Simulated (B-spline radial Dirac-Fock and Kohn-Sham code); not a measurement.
Dipole and non-dipole photoemission parameters of Db⁴⁺ 4f5/2

System: the Db⁴⁺ ion, configuration [Rn] 5f14 6d1 (predicted ground configuration); threshold 803.4 eV (orbital energy of the model). Method: Dirac-Hartree-Slater photoionisation with a Latter tail; cross sections with all multipoles, angular parameters from the dipole term and its interference with E2. Computed with a radial finite-basis atomic code.

For linearly polarised light dσ/dΩ = σ/(4π) [1 + β P₂(cos θ) + (δ + γ cos²θ) sin θ cos φ], with θ from the polarisation vector and φ the angle between the beam and the projection of the electron momentum on the plane normal to the polarisation.

```csv
hν (eV),σ (kb),β,γ,δ
879,1220,0.975,0.014,-0.001
1000,1360,0.399,-0.035,-0.005
1030,1290,0.374,-0.040,-0.006
1340,?,?,?,?
1486.9,589,0.636,-0.087,0.009
2880,96.4,1.034,0.155,0.087
2960,88.7,1.041,0.175,0.090
2984.4,86.5,1.043,0.181,0.091
3750,42.1,1.083,0.373,0.121
3880,37.7,1.085,0.405,0.126
4000,34.2,1.087,0.435,0.131
5140,14.7,1.081,0.694,0.170
5340,12.9,1.078,0.736,0.176
5414.7,12.3,1.076,0.751,0.179
8890,2.04,0.984,1.343,0.287
```

Problem. Give the values at 1340 eV.

Solution. σ = 747 kb, β = 0.535, γ = -0.082, δ = 0.000.
